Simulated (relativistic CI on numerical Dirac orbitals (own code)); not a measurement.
## Fl LXXVIII: q coefficients and field-shift factors

Method of calculation: Dirac-Coulomb-Breit CI, separate exchange-only KLI orbitals for each configuration, derivatives by finite differences, unscaled Slater integrals, QED left out (own radial code, finite nucleus).

CI space (outside the closed core [Ar] 3d10): 4s²4p⁶4d, 4s²4p⁶4f, 4s²4p⁵4d², 4s²4p⁵4d4f, 4s4p⁶4d², 4s4p⁶4d4f. Double excitations out of closed p, d and f shells are left out; levels of such configurations are missing from the list, as are those of other unlisted configurations, and high levels can miss mixing partners.

With x = (α/α₀)² − 1 an excitation energy changes as ω = ω₀ + qx; K = 2q/ω₀ is the relative enhancement. Terms are leading LS components, so labels can repeat. The field-shift factor is F = δν/δ⟨r²⟩ for the transition from the lowest level.

Lowest level 4s²4p⁶4d ²D3/2.

```tsv
Level	ω₀ (cm⁻¹)	q (cm⁻¹)	F (GHz/fm²)
4s²4p⁶4d ²D5/2	1439936	1.519e+06	503
4s²4p⁵4d² ⁴D°3/2	2506243	260500	581
4s²4p⁵4d² ⁴D°1/2	2547281	281100	598
4s²4p⁵4d² ⁴F°5/2	2565063	265500	581
4s²4p⁵4d² ²G°7/2	2574950	256900	568
4s²4p⁵4d² ²P°3/2	2715949	274700	594
4s²4p⁵4d² ⁴D°5/2	3898326	1.774e+06	1080
4s²4p⁵4d² ⁴G°9/2	3940573	1.773e+06	1060
4s²4p⁵4d² ⁴F°7/2	3959869	1.779e+06	1070
4s²4p⁵4d² ⁴D°3/2	3993416	1.784e+06	1090
4s²4p⁵4d² ⁴P°5/2	3997307	1.78e+06	1080
4s²4p⁵4d² ²H°11/2	4008160	1.77e+06	1060
4s²4p⁵4d² ²G°7/2	4017793	1.773e+06	1080
```

At this charge energies of transitions that change n are usually good to better than 1 %, and those within a shell (Δn = 0) to a few per cent.

Task: Which transition from the lowest level has the largest |K|?

Result: 4s²4p⁶4d ²D5/2 at 1439936 cm⁻¹, K = 2.11.
